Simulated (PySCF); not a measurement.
Al2(mu-NH2)2(F)4 (Al₂F₄H₄N₂), SMILES [F][Al]([F])[NH2].[F][Al]([F])[NH2] (of the two monomers; the molecule is their bridged dimer), neutral, multiplicity 1.

Coordinates come from a B3LYP-D3(BJ)/def2-SVP optimisation. The isomer is the one that the SMILES or the coordinates give; other isomers of the formula were not compared. One conformer was computed; it need not be the lowest.

All values below come from M06-2X/def2-TZVP in PySCF.

The molecule is in vacuum.

Computed frontier levels, gap, dipole moment:
* **highest occupied level**: -11.67 eV
* **lowest empty level**: 0.01 eV
* **orbital gap**: 11.69 eV
* **dipole moment**: 0.00 D
* **quadrupole, principal values (traceless, Buckingham form, about the centre of nuclear charge)**: -20.86, -7.64, 28.50 D·Å
